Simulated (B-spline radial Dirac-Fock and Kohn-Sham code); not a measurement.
## Po²⁵⁺: scattering cross sections and density moments

System: polonium as Po²⁵⁺, [Kr] 4d10 4f13.

Calculated with a radial finite-basis atomic code, using configuration-average Dirac-Fock orbitals.

```
Sum of ⟨r⟩                          : 15.71 bohr
Sum of ⟨r²⟩                         : 6.197 bohr²
Sum of ⟨1/r⟩                        : 646.04 per bohr
Langevin diamagnetic susceptibility : -4.91 × 10⁻⁶ cm³/mol
Lamb shielding (α²/3)Σ⟨1/r⟩         : 11470 ppm
```

Coherent scattering is the Thomson cross section weighted by f₀², without anomalous dispersion; incoherent scattering is Klein-Nishina weighted by S. The Lamb formula is the non-relativistic shielding expression. Electron correlation is left out. A dash stands where the photon energy is too low for the approximation behind that column; near and below the binding energies the other columns are rough too.

| hν (keV) | coherent (b) | incoherent (b) | incoherent per electron (b) |
| --- | --- | --- | --- |
| 5 | 2054 | – | – |
| 17.4793 | 902.7 | 9.594 | 0.163 |
| 20 | 771.2 | 10.93 | 0.185 |
| 30 | 465.5 | 15.19 | 0.257 |
| 50 | 225.9 | 19.84 | 0.336 |
| 100 | 74.49 | 22.70 | 0.385 |
| 500 | 4.072 | 16.45 | 0.279 |
| 1000 | 1.068 | 12.28 | 0.208 |

Incoherent scattering overtakes coherent scattering between 100 and 500 keV.
